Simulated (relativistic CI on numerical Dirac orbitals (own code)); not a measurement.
## Cf⁵⁺: 5f valence photoemission

Computed with this model: Dirac-Coulomb-Breit CI, KLI orbitals optimised for each configuration, a model potential for QED, valence Slater integrals scaled by 0.9, multiplet model of photoemission in the sudden approximation; configurations [Rn] 5f7 → [Rn] 5f6; 300 K; Lorentzian 0.2 eV and Gaussian 0.3 eV FWHM. Energies are those of the free ion, without screening or charge transfer. The energies are binding energies and can lie tens of eV above those of solids. S is read from ⟨S²⟩ = S(S + 1).

Computed curve for free ion, scaled to 100 at the maximum (points under 2 are left out and the grid is thinned):

```
Energy (eV)  Intensity
       72.5        3.1
       72.6        5.0
       72.8        7.3
       72.9        6.3
       73.0        5.3
       73.2        8.4
       73.3       13.2
       73.4       17.8
       73.5       18.4
       73.7       12.9
       73.8       14.7
       73.9       21.2
       74.1       30.8
       74.2       28.2
       74.3       27.9
       74.5       42.1
       74.6       44.8
       74.7       44.9
       74.9       60.9
       75.0       70.8
       75.1       82.2
       75.2       96.1
       75.4       83.1
       75.5       54.5
       75.6       30.5
       75.8       10.2
       75.9        7.3
       76.0        6.2
       76.2        7.1
       76.3        7.7
       76.4        7.0
       76.6        3.6
       76.7        2.5
       76.8        2.0
       77.0        2.1
       77.2        2.6
       77.3        2.9
       77.4        3.2
       77.6        2.8
       77.7        2.1
```

The ground state has S = 3.27, and the centroid lies at 74.88 eV.
